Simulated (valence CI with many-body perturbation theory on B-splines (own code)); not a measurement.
Results of a calculation; reference values are marked as such.
**Ladder of approximations for Fm51+**

Level of theory: relativistic CI+MBPT: three valence electrons over a frozen Dirac-Fock core [Kr] 4d10, a basis of 8 s, 8 p, 9 d, 9 f, 6 g, 3 h, 2 i functions for each j, with the one-electron correlation potential Σ1, the two-electron term Σ2, the three-electron term Σ3, Breit, model QED; selected CI, second order for the rest, scaled by the run's own slope (own B-spline code, finite nucleus).

No measured spectrum was set against this ion. As an estimate, large intervals hold to a few tenths of a per cent, small ones and those within an open d or f shell to about a per cent. Core correlation moves these levels by up to 8100 cm⁻¹, and in measured spectra 5 to 20 % of such shifts remained as error; rates that hang on mixing are uncertain with them. Only levels of the ground parity were solved; by the run's estimate the other parity begins above the list, which can be wrong where configurations are misplaced.

Each rung adds one term. CI alone is the Dirac-Coulomb CI over the frozen core; QED comes last and gives the full result, which names the levels. Energies are above (4f5/2^3) J=9/2 on the same rung, in cm⁻¹.

Levels are named by their leading jj configuration (3d3/2^4 stands for four electrons in 3d with j = 3/2), which in mixed levels can hold well under half, so a name can repeat and another be missing. Letters in brackets count levels of one name in rising energy.

| Level | CI alone | Σ1 | Σ2 | Σ3 | Breit | QED | Full |
| --- | --- | --- | --- | --- | --- | --- | --- |
| (4f5/2^3) J=3/2 | 67963 | +91 | -4776 | +644 | +3124 | +8 | 67055 |
| (4f5/2^3) J=5/2 | 111834 | +179 | -5256 | +296 | +3278 | +32 | 110363 |
| (4f5/2^2 4f7/2) J=11/2 [a] | 176771 | +1380 | +2079 | +139 | -6313 | +682 | 174739 |
| (4f5/2^2 4f7/2) J=9/2 [a] | 212616 | +1402 | +632 | -206 | -5361 | +671 | 209754 |
| (4f5/2^2 4f7/2) J=13/2 | 239760 | +1516 | +570 | +157 | -9423 | +718 | 233298 |
| (4f5/2^2 4f7/2) J=5/2 [a] | 237723 | +1456 | -1900 | +203 | -2927 | +686 | 235240 |
| (4f5/2^2 4f7/2) J=3/2 [a] | 238658 | +1460 | -1903 | +1147 | -2333 | +687 | 237715 |
| (4f5/2^2 4f7/2) J=7/2 [a] | 242072 | +1462 | -728 | -243 | -4569 | +687 | 238682 |
| (4f5/2^2 4f7/2) J=15/2 | 275091 | +1551 | -1252 | +189 | -11383 | +715 | 264910 |
| (4f5/2^2 4f7/2) J=7/2 [b] | 272712 | +1537 | -3193 | +226 | -2890 | +710 | 269102 |
| (4f5/2^2 4f7/2) J=1/2 | 293428 | +1531 | -5097 | +1183 | -2552 | +690 | 289183 |
| (4f5/2^2 4f7/2) J=5/2 [b] | 293530 | +1506 | -5269 | +717 | -1716 | +677 | 289445 |
| (4f5/2^2 4f7/2) J=3/2 [b] | 294645 | +1518 | -5214 | +898 | -2254 | +685 | 290277 |
| (4f5/2^2 4f7/2) J=11/2 [b] | 300218 | +1554 | -3984 | +896 | -7274 | +701 | 292111 |
| (4f5/2^2 4f7/2) J=9/2 [b] | 324267 | +1687 | -5233 | +261 | -6166 | +756 | 315571 |
| (4f5/2 4f7/2^2) J=13/2 [a] | 383160 | +2740 | +3088 | +139 | -12680 | +1336 | 377784 |
| (4f5/2^2 4f7/2) J=7/2 [c] | 417821 | +2272 | -5537 | +539 | -4866 | +980 | 411210 |
| (4f5/2 4f7/2^2) J=9/2 [a] | 417383 | +2818 | +1440 | -253 | -10575 | +1357 | 412170 |
| (4f5/2 4f7/2^2) J=15/2 | 430367 | +2874 | +1377 | +276 | -15734 | +1382 | 420542 |

The middle columns are the shifts that each term adds.

Q: How does the ionisation energy move along the ladder, and which term matters most?

A: CI alone 2809.2, + Σ1 2813.2, + Σ2 2820.8, + Σ3 2820.9, + Breit 2819.7, + QED 2819.9 eV. The largest step is Σ2, 7.6 eV. NIST lists 2760 ± 140 eV (theoretical).

The calculation behind this took 94 s of wall time on one thread of Intel Xeon at 2.3 GHz. The host was shared with other jobs, which can slow a run.
